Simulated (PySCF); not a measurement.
# Atomic charges by several schemes

Species: [W(NCO)(CO)5]-, C₆NO₆W (charge -1 and singlet state).
Cartesian coordinates in Å at the PBE0-D3(BJ)/def2-SVP level; atoms count from 1:
```
atom  x, y, z in Å
W1     0.0027    0.0022   -0.3043
N2     0.0045    0.0007    1.8698
C3    -0.0125   -0.0158    3.0574
O4    -0.0272   -0.0307    4.2550
C5    -0.0015   -0.0022   -2.2963
O6    -0.0046   -0.0086   -3.4607
C7     2.0625   -0.0195   -0.3501
O8     3.2095   -0.0344   -0.4433
C9    -2.0573    0.0220   -0.3389
O10   -3.2050    0.0343   -0.4220
C11    0.0211    2.0616   -0.3404
O12    0.0307    3.2097   -0.4191
C13   -0.0160   -2.0579   -0.3391
O14   -0.0264   -3.2053   -0.4250
```

Density: PBE0/pcSseg-1 (def2-TZVP on W) (PySCF); schemes: Mulliken and ESP-fitted. Isolated species at its PBE0-D3(BJ)/def2-SVP geometry, gas phase. Atoms past krypton carry effective core potentials; spin–orbit coupling is left out. The pcSseg-1 basis has no diffuse functions, a weakness for an anion.

**Question.** Atoms with like bonding are taken together and averaged. For which atoms does the sign change between the 2 schemes (beyond +0.03 e in one, beyond −0.03 e in another)?

**Answer.** For none.

**Question.** At which atom do the 2 schemes differ most?

**Answer.** At W1: from -1.722 (ESP-fitted) to -0.129 e (Mulliken), 1.593 e apart.

**Question.** Do the Mulliken and ESP-fitted schemes agree on where the charge is highest?

**Answer.** The schemes don't all agree: Mulliken C3 (+0.431); ESP-fitted C7/C9/C11/C13 (+0.601).

**Question.** Tabulate the Mulliken and ESP-fitted charges.

**Answer.** In e; atoms taken as equivalent share a row and are averaged (×n: the atom named and its like, n in all):

```
          atom                   environment  Mulliken  ESP-fitted
            W1  tungsten bonded to 5 C and N    -0.129      -1.722
            N2    nitrogen bonded to C and W    -0.633      -0.203
            C3      carbon bonded to N and O    +0.431      +0.404
            O4            oxygen bonded to C    -0.479      -0.522
            C5      carbon bonded to O and W    +0.227      +0.355
            O6            oxygen bonded to C    -0.334      -0.348
 C7/C9/C11/C13      carbon bonded to O and W    +0.251      +0.601
O8/O10/O12/O14            oxygen bonded to C    -0.272      -0.342
```

Mean size of the charges over all atoms: ESP-fitted 0.523 e, Mulliken 0.309 e. Each set sums to the total charge, -1, to within 0.001 e. The ESP scheme fits charges at the nuclei, held to the total charge, to the electrostatic potential on points at 1.4 to 2.0 times the van der Waals radii. The Mulliken scheme counts on each atom the diagonal of the density matrix times the overlap matrix over that atom's basis functions.

**Question.** How many electrons does the ESP-fitted scheme count on O4?

**Answer.** Z − q = 8 − (-0.522) = 8.522.

**Question.** Sum the charges by element, for elements with more than one atom.

**Answer.** 
```json
{"element": "C", "atoms": "6", "Mulliken": "+1.664", "ESP-fitted": "+3.163"}
{"element": "O", "atoms": "6", "Mulliken": "-1.901", "ESP-fitted": "-2.238"}
```

Cost: the PBE0/pcSseg-1 W:def2-TZVP NMR shielding run behind this (14 atoms in its input) took 2.8 min of wall time on one thread of Intel Xeon Platinum 8259CL, with a peak memory of 1.5 GiB. The host was shared, so the time is rough.
